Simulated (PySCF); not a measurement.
H$_{2}$PbS$_{2}$ (SMILES [SH][Pb][SH]), singlet, geometry from GFN2-xTB (such geometries of metal compounds can be far from the true shape) (core potentials on Pb).

The PySCF input:
```python
from pyscf import gto, scf, solvent

mol = gto.Mole()
mol.atom = '''
    Pb   -0.246702   -0.421637    0.083003
    S    -1.113561    1.917676   -0.244379
    H     0.032344    2.548716   -0.414857
    S     2.208244    0.151041   -0.155974
    H     2.682329   -1.073991    0.014267
'''
mol.basis = 'def2-svp'
mol.ecp = {'Pb': 'def2-svp'}
mol.charge = 0
mol.spin = 0
mol.verbose = 3
mol.build()

mf = scf.RHF(mol)
mf = mf.PCM()
mf.with_solvent.method = 'COSMO'
mf.with_solvent.eps = 1.8819
mf.kernel()
```

Task: What HOMO-LUMO gap does HF/def2-SVP, COSMO(n-hexane) (PySCF) give?

Result: 9.57 eV

Task: What is the computed total energy (HF/def2-SVP, COSMO(n-hexane))?

Result: -987.8786 Eh

Task: What Mulliken (on the basis functions themselves) charges in atom order does HF/def2-SVP, COSMO(n-hexane) give?

Result: Pb1 0.72, S2 -0.44, H3 0.09, S4 -0.44, H5 0.07

Task: Predict the nuclear repulsion energy from HF/def2-SVP, COSMO(n-hexane).

Result: 208.5995 Eh

Task: Predict the HOMO energy from HF/def2-SVP, COSMO(n-hexane).

Result: -9.14 eV
